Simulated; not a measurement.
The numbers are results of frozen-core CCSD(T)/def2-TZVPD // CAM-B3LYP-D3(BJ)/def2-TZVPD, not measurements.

Input:
```yaml
crystal:
  periodic: [false, false, false]
  atoms:
    - { symbol: O, position_ang: [2.039232, 1.372553, -0.049502] }
    - { symbol: Si, position_ang: [1.316035, -0.002584, -0.095362] }
    - { symbol: Ge, position_ang: [-1.107366, 0.105408, 0.087672] }
    - { symbol: H, position_ang: [1.623021, -1.007181, 0.993597] }
    - { symbol: H, position_ang: [1.453436, -0.839847, -1.348127] }
    - { symbol: H, position_ang: [-1.830355, -1.277158, 0.046029] }
    - { symbol: H, position_ang: [-1.659284, 0.742135, 1.393618] }
    - { symbol: H, position_ang: [-1.834721, 0.906676, -1.027924] }
basis:
  gaussian: { orbitals: def2-TZVPD }
correlation:
  method: ccsd_t
total_charge: -1
```

Output:

```
WARN dft: RAYON_NUM_THREADS=2 ignored (pool sized by the plan → 2); use --threads N
Functional definition: HF
1237 factors; integrals over basis functions are off by at most 1.0e-3 eV
mean field evaluation 1: about -66451.8733 eV, gradient 3.1e1 eV
mean field evaluation 2: about -66451.9455 eV, gradient 3.1e1 eV
mean field evaluation 4: about -66454.5247 eV, gradient 3.6e0 eV
mean field evaluation 8: about -66454.5867 eV, gradient 4.1e-1 eV
mean field evaluation 16: about -66451.8744 eV, gradient 3.1e1 eV
mean field -66454.58728904 eV, -2442.1610383350 hartree, gradient 7.2e-6 eV, S^2 0.000000; 0 other end points of the search recorded, 0 dependent functions left out
15 core orbitals not correlated
reference -66454.58728904 eV, -2442.1610383350 hartree; 15, 15 occupied and 152, 152 virtual orbitals, 1237 factors
second order -17.42970824 eV of doubles, -0.00000000 eV of singles
cycle   1  -17.45697949 eV  change   -2.7e-2 eV  update   1.3e-1
cycle   2  -18.04645444 eV  change   -5.9e-1 eV  update   4.5e-2
cycle   3  -18.21345557 eV  change   -1.7e-1 eV  update   2.4e-2
cycle   4  -18.20028580 eV  change    1.3e-2 eV  update   6.4e-3
cycle   5  -18.19529419 eV  change    5.0e-3 eV  update   3.1e-3
cycle   6  -18.19630218 eV  change   -1.0e-3 eV  update   1.1e-3
cycle   7  -18.19628776 eV  change    1.4e-5 eV  update   4.9e-4
cycle   8  -18.19602035 eV  change    2.7e-4 eV  update   2.3e-4
cycle   9  -18.19601784 eV  change    2.5e-6 eV  update   8.6e-5
cycle  10  -18.19611972 eV  change   -1.0e-4 eV  update   3.8e-5
cycle  11  -18.19607585 eV  change    4.4e-5 eV  update   1.6e-5
cycle  12  -18.19606991 eV  change    5.9e-6 eV  update   6.1e-6
perturbative correction -0.70849364 eV, -0.0260366610 hartree
Total energy: -66473.49185258 eV, -2442.8557682313 hartree
```

Cost: around 90 core-seconds (rough).
